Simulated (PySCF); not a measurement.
**`FCc1cccc(O[SiH3])c1`: 4 charge schemes on one density**

Compound: C7H9FOSi.
Numbering: `[F:1][CH2:2][c:3]1[cH:4][cH:5][cH:6][c:7]([O:8][SiH3:9])[cH:10]1` (hydrogens: H11, H12 on C2; H13 on C4; H14 on C5; H15 on C6; H16, H17, H18 on Si9; H19 on C10)

Geometry (GFN2-xTB, Å), atoms numbered from 1 in this order:
```xyz
19
C7H9FOSi angstrom
F     -1.8734    2.4662    0.5416
C     -2.4194    1.2527    0.2129
C     -1.3766    0.1812    0.0472
C     -1.7745   -1.0912   -0.3465
C     -0.8302   -2.0889   -0.5039
C      0.5086   -1.8308   -0.2743
C      0.9119   -0.5589    0.1219
O      2.2225   -0.3470    0.3355
Si     3.1032    0.9465    0.7857
C     -0.0378    0.4439    0.2818
H     -3.1193    0.9944    1.0172
H     -2.9778    1.4016   -0.7190
H     -2.8194   -1.2943   -0.5283
H     -1.1383   -3.0767   -0.8120
H      1.2548   -2.6002   -0.3969
H      2.6969    1.4156    2.1110
H      2.9617    2.0378   -0.1794
H      4.4188    0.3278    0.7714
H      0.2784    1.4294    0.5874
```

Density: PBE0/pcSseg-1 (PySCF); schemes: Mulliken, IAO, Hirshfeld and ESP-fitted. Isolated species at its GFN2-xTB geometry (one conformer only).

**Question.** Tabulate the Mulliken, IAO, Hirshfeld and ESP-fitted charges.

**Answer.** In e:

```csv
atom,environment,Mulliken,IAO,Hirshfeld,ESP-fitted
F1,alkyl fluorine,-0.333,-0.323,-0.108,-0.231
C2,sp3 C–F carbon,+0.338,+0.041,+0.029,+0.048
C3,substituted aromatic carbon,-0.404,-0.004,-0.005,+0.289
C4,aromatic CH carbon,-0.036,-0.188,-0.067,-0.462
C5,aromatic CH carbon,-0.058,-0.139,-0.046,+0.034
C6,aromatic CH carbon,-0.106,-0.190,-0.070,-0.459
C7,aromatic carbon bearing oxygen,+0.333,+0.219,+0.083,+0.548
O8,silyl ether oxygen,-0.635,-0.584,-0.192,-0.446
Si9,oxygen-bound silicon,+0.672,+0.867,+0.393,+0.594
C10,aromatic CH carbon,-0.068,-0.216,-0.081,-0.477
H11,methylene hydrogen,+0.126,+0.151,+0.049,+0.084
H12,methylene hydrogen,+0.125,+0.150,+0.050,+0.086
H13,aromatic hydrogen,+0.062,+0.146,+0.048,+0.188
H14,aromatic hydrogen,+0.092,+0.157,+0.053,+0.139
H15,aromatic hydrogen,+0.093,+0.163,+0.051,+0.202
H16,Si–H hydrogen,-0.102,-0.144,-0.076,-0.114
H17,Si–H hydrogen,-0.101,-0.144,-0.076,-0.114
H18,Si–H hydrogen,-0.095,-0.122,-0.072,-0.103
H19,aromatic hydrogen,+0.096,+0.158,+0.038,+0.195
```

Mean size of the charges over all atoms: ESP-fitted 0.253 e, IAO 0.216 e, Mulliken 0.204 e, Hirshfeld 0.083 e. Each set sums to the total charge, 0, to within 0.001 e. The IAO scheme projects the occupied orbitals on a minimal set of polarised atomic orbitals and counts the electrons in each atom's part of it. The Hirshfeld scheme divides the density at each point in proportion to the densities of the neutral, spherically averaged free atoms.

Lowest charge. The schemes don't all agree: Mulliken O8 (-0.635); IAO O8 (-0.584); Hirshfeld O8 (-0.192); ESP-fitted C10 (-0.477).

Highest charge. All schemes agree: Mulliken Si9 (+0.672); IAO Si9 (+0.867); Hirshfeld Si9 (+0.393); ESP-fitted Si9 (+0.594).

**Question.** Sum the charges by element, for elements with more than one atom.

**Answer.** 
```
element  atoms  Mulliken     IAO  Hirshfeld  ESP-fitted
      C      7     0.000  -0.476     -0.157      -0.479
      H      9    +0.297  +0.516     +0.063      +0.562
```

**Question.** How closely do the schemes follow one another over all atoms?

**Answer.** Correlation coefficient and root-mean-square difference: IAO with Hirshfeld 0.99, 0.175 e; Mulliken with IAO 0.87, 0.143 e; Mulliken with Hirshfeld 0.86, 0.187 e; IAO with ESP-fitted 0.84, 0.171 e; Hirshfeld with ESP-fitted 0.81, 0.227 e; Mulliken with ESP-fitted 0.64, 0.250 e.

These values come from a run that also computed NMR shieldings. Hardware: one thread of an Arm Neoverse V1, no GPU, on a shared host. Cost: 43 s, 1.1 GiB resident at most.
